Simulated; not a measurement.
PBE against B3LYP (VWN5) for C2H10Ge2 (SMILES [CH3][GeH2][GeH2][CH3]), multiplicity 1. Each level is taken at its own relaxed geometries (where no basis is named, def2-TZVP; DFT functionals carry a dispersion term only where D3 is named).

The structure compared is the lowest at B3LYP (VWN5) among those that both levels reach and that pass the checks made (modes over 15 cm⁻¹, clear bonding, no singlet with degenerate open orbitals and, where defined, T1 under 0.022 for singlets or 0.03 for open shells and <S²> within 0.1 of the pure value). Its geometry at B3LYP (VWN5):

```xyz
14

C      1.1284     2.3335    -0.7364
Ge    -0.2553     1.1942     0.0958
Ge     0.2581    -1.1944    -0.0912
C     -1.1308    -2.3338     0.7323
H      1.2173     2.1049    -1.7984
H      2.0941     2.1647    -0.2599
H      0.8614     3.3846    -0.6250
H     -0.3970     1.5759     1.5883
H     -1.6198     1.4815    -0.5744
H      0.4078    -1.5745    -1.5834
H      1.6187    -1.4818     0.5866
H     -1.2301    -2.1022     1.7927
H     -0.8606    -3.3846     0.6266
H     -2.0922    -2.1683     0.2462
```
Charge 0, spin multiplicity 1.

```json
[
 {"quantity": "[CH3][GeH2][GeH2][CH3] (C2) above [CH3][GeH2][GeH2][CH3] (C2h) [another conformation, C–Ge–Ge–C torsions 63° against 180°] (kcal/mol)", "PBE": "0.1", "B3LYP (VWN5)": "0.1", "PBE − B3LYP (VWN5)": "0.0"},
 {"quantity": "mean C–Ge bond (Å)", "PBE": "1.976", "B3LYP (VWN5)": "1.976", "PBE − B3LYP (VWN5)": "0.000"},
 {"quantity": "mean C–H bond (Å)", "PBE": "1.097", "B3LYP (VWN5)": "1.090", "PBE − B3LYP (VWN5)": "+0.007"},
 {"quantity": "mean Ge–Ge bond (Å)", "PBE": "2.444", "B3LYP (VWN5)": "2.450", "PBE − B3LYP (VWN5)": "-0.007"},
 {"quantity": "mean Ge–H bond (Å)", "PBE": "1.555", "B3LYP (VWN5)": "1.547", "PBE − B3LYP (VWN5)": "+0.008"},
 {"quantity": "highest mode (cm⁻¹)", "PBE": "3079", "B3LYP (VWN5)": "3125", "PBE − B3LYP (VWN5)": "-46"},
 {"quantity": "harmonic zero-point energy (kcal/mol)", "PBE": "63.77", "B3LYP (VWN5)": "65.40", "PBE − B3LYP (VWN5)": "-1.62"}
]
```

Energy differences are electronic, without zero-point terms. The ab initio and DFT runs are restricted. Only some starts were tried; other isomers or loose complexes may lie lower. Modes are matched by rank, not by symmetry. 

B3LYP (VWN5) is itself an approximate functional, so these are differences between two approximations. Differences are taken before rounding.
Bonds are judged by distance (1.2 times the sum of covalent radii, 1.32 for bridging hydrogen, 1.5 where pieces are held stiffly; atoms across a flat four-ring of two O, N, S or halogen bridges, and doubly bridged s-block atoms, are not joined).
